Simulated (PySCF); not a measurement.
Isomers of CH11NOSi3. The calculation used PBE0-D3(BJ)/def2-SVP geometry optimisation, gas phase in PySCF 2.14.0. One conformer each; no zero-point energy, no entropy. No frequencies were run at this level. Point groups hold within 0.08 Å.

Problem. Rank from lowest to highest electronic energy at this level (kJ/mol).
A. `[CH3:1][NH:2][Si@H:3]([SiH3:4])[O:5][SiH3:6]` with C1–N2–Si3–Si4 45°, N2–Si3–O5–Si6 -31°
B. `[CH3:1][NH:2][SiH2:3][SiH2:4][O:5][SiH3:6]` with C1–N2–Si3–Si4 152°, N2–Si3–Si4–O5 -44°, Si3–Si4–O5–Si6 14°

Solution. A (0.0), B (23.8).

```json
{"SMILES": "CN[Si@H]([SiH3])O[SiH3]", "E (Eh)": "-1042.30569", "E rel (kJ/mol)": "0.0", "dipole (D)": "2.04", "point group": "C1", "A, B, C (MHz)": "2150, 1143, 862.6"}
{"SMILES": "CN[SiH2][SiH2]O[SiH3]", "E (Eh)": "-1042.29663", "E rel (kJ/mol)": "23.8", "dipole (D)": "1.85", "point group": "C1", "A, B, C (MHz)": "1987, 1435, 897.4"}
```

Problem. How do the relative energies change in single points at PBE0/pcSseg-1 (no added dispersion term) on the same geometries?

Solution. 
```
                 SMILES  PBE0-D3(BJ)/def2-SVP (kJ/mol)  PBE0/pcSseg-1 (kJ/mol)  shift
CN[Si@H]([SiH3])O[SiH3]                            0.0                     0.0    0.0
  CN[SiH2][SiH2]O[SiH3]                           23.8                    29.0   +5.2
```

Each column counts from its own lowest isomer. The order is unchanged; the largest shift is 5.2 kJ/mol.

Problem. As an exercise, what shares would exp(−E/RT) give at 2000 K from these electronic energies alone (no entropy, no degeneracies)?

Solution. RT = 16.629 kJ/mol: CN[Si@H]([SiH3])O[SiH3] 80.7 %, CN[SiH2][SiH2]O[SiH3] 19.3 %.

Wall time of the runs with 17 atoms in the input: PBE0/pcSseg-1 NMR shielding (2 runs), 19 to 24 s each; PBE0-D3(BJ)/def2-SVP geometry optimisation (2 runs), 2.4 to 8.1 min each. They ran on one thread (processor not recorded). Each time covers all that its run computed.
